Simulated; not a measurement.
Results of a calculation; reference values are marked as such.
Sb2+, 49 electrons, occupied as [Kr] 4d10 5s2 5p0.5 6s0.5 (fractional occupations, a model configuration). Code: a radial shooting solver on a logarithmic mesh with Libxc functionals. Model: Dirac Kohn-Sham, PBE, spin-unpolarised, spherical densities, finite nucleus; open shells fill j = l - 1/2 first; Fermi nuclear charge, rms radius 4.6802 fm.

Normalised radial functions P(r) = r R(r) (large component), r in bohr:

r,4d5/2,6s1/2
0.001555,0.0000,0.0142
0.002454,0.0000,0.0207
0.003903,0.0001,0.0293
0.006158,0.0003,0.0393
0.009715,0.0013,0.0481
0.01533,0.0045,0.0497
0.02438,0.0155,0.0332
0.03846,0.0481,-0.0096
0.06068,0.1324,-0.0656
0.09574,0.3023,-0.0754
0.1523,0.5192,0.0235
0.2402,0.5212,0.1223
0.3791,-0.0065,-0.0032
0.598,-0.8106,-0.1845
0.9512,-1.0495,0.0263
1.501,-0.6065,0.3091
2.368,-0.1677,0.0329
3.736,-0.0169,-0.4921
5.941,-0.0003,-0.4159
9.374,0.0000,-0.0767
14.79,0.0000,-0.0019

4d5/2: eigenvalue -53.403 eV, 1 radial node at r = 0.378 bohr, <r> = 1.03 bohr, 90 % of the charge inside 1.58 bohr. 6s1/2: eigenvalue -10.819 eV, 5 radial nodes at r = 0.0354, 0.141, 0.377, 0.921, 2.43 bohr, <r> = 4.74 bohr, 90 % of the charge inside 6.69 bohr.

Cost: the calculation behind this took 0.13 s of wall time on one thread (processor not recorded).
